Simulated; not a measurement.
Results of a calculation; reference values are marked as such.
Ac60+, configuration [Ar] 3d10 4s1.

Code: a radial shooting solver on a logarithmic mesh with Libxc functionals. Model: Dirac Kohn-Sham, LDA (Slater exchange, Perdew-Wang correlation), spin-unpolarised, spherical densities, finite nucleus; Fermi nuclear charge, rms radius 5.6697 fm.

Energy parts (eV):
total: -617934.39
kinetic: 756361.93
electron-nucleus: -1464715.90
Hartree: 98455.69
exchange-correlation: -8036.11

Orbitals (lengths in bohr, moments of r in powers of bohr; r(90%) holds 90 % of the orbital's charge):
orbital  occ.  eigenvalue (eV)      <r>  r(90%)  <1/r>      <r^2>
1s1/2       2        -110371.0  0.01434  0.0265  115.5  0.0002877
2s1/2       2        -23285.07  0.05935  0.0936  29.08   0.004240
2p1/2       2        -22604.19  0.04821  0.0813  29.06   0.002935
2p3/2       4        -19339.18  0.05796  0.0941  21.99   0.004091
3s1/2       2        -8311.885   0.1517   0.223  10.85    0.02644
3p1/2       2        -8009.463   0.1423   0.215  10.77    0.02369
3p3/2       4        -7227.702   0.1587   0.237  8.903    0.02919
3d3/2       4        -6753.480   0.1366   0.211  8.782    0.02174
3d5/2       6        -6588.753   0.1414   0.217  8.393    0.02319
4s1/2       1        -4152.220   0.2979   0.422  5.337     0.1001

The highest occupied level is 4s1/2 at -4152.2 eV. The density falls to 0.001 e/bohr^3 at r = 0.70 bohr. Summed over all electrons, <r^2> = 0.5745 bohr^2, which gives a Langevin (diamagnetic) susceptibility term of -0.455 x 10^-6 cm^3/mol. The electron density at the nucleus is 4.807e+06 e/bohr^3. For comparison, the ionisation energy in NIST's Atomic Spectra Database is 4175 eV (semi-empirical). In exact Kohn-Sham theory the highest level is minus the ionisation energy, but local and semilocal functionals leave it too shallow, through self-interaction and a potential that decays too fast; potentials with the right tail come closer.

Beside tabulated values, note that spin-unpolarised runs miss the spin-polarisation part of the exchange energy of open shells.

Run time: the calculation behind this took 0.06 s of wall time on one thread (processor not recorded).
